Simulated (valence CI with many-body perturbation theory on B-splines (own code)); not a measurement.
## Cn LXIII: fill in the table

Computed by configuration interaction combined with many-body perturbation theory (CI+MBPT): four valence electrons over a frozen Dirac-Fock core [Kr] 4d10, a basis of 7 s, 7 p, 7 d, 7 f, 4 g, 2 h functions for each j, with the one-electron correlation potential Σ1, the two-electron term Σ2, the three-electron term Σ3, Breit, model QED; selected CI, second order for the rest, scaled by the run's own slope (own B-spline code, finite nucleus).

The last digits are not significant, and no measured levels were compared; by estimate large intervals hold to a few tenths of a per cent, small ones and those within an open d or f shell to about a per cent. The list stops below the first excitations out of the core. The start configuration was taken from a lighter ion of the sequence.

```
                  Level  E (cm⁻¹)
          (4f5/2^4) J=4         0
          (4f5/2^4) J=2     59035
          (4f5/2^4) J=0    192860
(4f5/2^3 4f7/2) J=5 [a]    315110
(4f5/2^3 4f7/2) J=4 [a]         ?
(4f5/2^3 4f7/2) J=1 [a]         ?
(4f5/2^3 4f7/2) J=6 [a]    370390
    (4f5/2^3 4f7/2) J=7    376440
(4f5/2^3 4f7/2) J=3 [a]    379810
    (4f5/2^3 4f7/2) J=8         ?
(4f5/2^3 4f7/2) J=2 [a]    384280
(4f5/2^3 4f7/2) J=3 [b]    392830
(4f5/2^3 4f7/2) J=2 [b]         ?
(4f5/2^3 4f7/2) J=5 [b]         ?
(4f5/2^3 4f7/2) J=4 [b]    466830
(4f5/2^3 4f7/2) J=1 [b]    496610
(4f5/2^3 4f7/2) J=6 [b]    526730
(4f5/2^3 4f7/2) J=4 [c]    528340
(4f5/2^3 4f7/2) J=3 [c]    563360
(4f5/2^3 4f7/2) J=5 [c]         ?
```

Levels are named by their leading jj configuration (3d3/2^4 stands for four electrons in 3d with j = 3/2), which in mixed levels can hold well under half, so a name can repeat and another be missing. Letters in brackets count levels of one name in rising energy.

Problem. The levels stand in rising order. What does the calculation give for the missing energies?

Solution. (4f5/2^3 4f7/2) J=4 [a] 347560; (4f5/2^3 4f7/2) J=1 [a] 363970; (4f5/2^3 4f7/2) J=8 380520; (4f5/2^3 4f7/2) J=2 [b] 408920; (4f5/2^3 4f7/2) J=5 [b] 430800; (4f5/2^3 4f7/2) J=5 [c] 563750.

The calculation behind this took 92 s on one thread of Intel Xeon at 2.3 GHz. The host was shared with other jobs, which can slow a run.
